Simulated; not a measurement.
Species: Se4+. Configuration: [Ar] 3d9 4s2 5s1 (not the ground configuration). Calculated with a radial shooting solver on a logarithmic mesh with Libxc functionals: scalar-relativistic Kohn-Sham, BP86, spin-polarised, spherical densities, finite nucleus; open shells are filled with parallel spins first; Fermi nuclear charge, rms radius 4.14 fm.

X-ray form factor f0, the Fourier transform of the density (f0(0) = 30):

sin(theta)/lambda (1/angstrom),f0 (electrons)
0.05,29.583
0.1,28.521
0.15,27.186
0.2,25.811
0.25,24.436
0.3,23.033
0.4,20.176
0.5,17.488
0.6,15.115
0.8,11.358
1,8.854
1.25,7.059
1.5,6.068
2,4.776

Run time: the run behind this took 0.25 s on one thread (processor not recorded).
